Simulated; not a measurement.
# Which isomer of C3H2FNO2 gives these data?

These gas-phase data were calculated for one isomer of C3H2FNO2 at PBE-D3(BJ)/def2-SVP (harmonic, unscaled wavenumbers; equilibrium rotational constants with average atomic masses):

- rotational constants: 8.046, 2.03, 1.621 GHz
- all wavenumbers above 1500 cm⁻¹: 3673, 3239, 1682, 1548, 1502

Candidates:

(1) `Oc1cc(F)no1`, a singlet
(2) `N#C[C@H](F)C(=O)O`, a singlet
(3) `N#C[C@H](F)OC=O`, a singlet

Question: Which structure fits?

Answer: Candidate (1). The band at 3673 cm⁻¹ lies where the O–H stretch is expected; (3) has no mode between 3300 and 4000 cm⁻¹. No mode falls between 2050 and 2420 cm⁻¹, where the C≡N stretch of (2) would stand.

The same quantities for all candidates:

```
     rotational constants (GHz)   wavenumbers above 1500 cm⁻¹  E above the lowest, PBE-D3(BJ)/def2-SVP (kcal/mol)
(1)          8.046, 2.03, 1.621  3673, 3239, 1682, 1548, 1502                                                19.1
(2)         3.893, 2.312, 1.594        3623, 2955, 2298, 1852                                                 0.0
(3)          5.568, 1.699, 1.47        2997, 2994, 2311, 1813                                                 7.1
```

Harmonic stretches to hydrogen usually lie a few per cent above observed fundamentals. Each candidate is one conformer. Programs: an electronic-structure code.

Timing: 6 timed runs behind this (inputs of 9 atoms) took 13 to 62 s of wall time each (median 36 s), on 2 threads of Intel Xeon. Launch command: `dft run input.yaml --threads 2 --pin off --max-ram 4350MiB --events-out events.jsonl --progress --plain --runs-dir runs`. The hosts were shared, and the program was a development build.
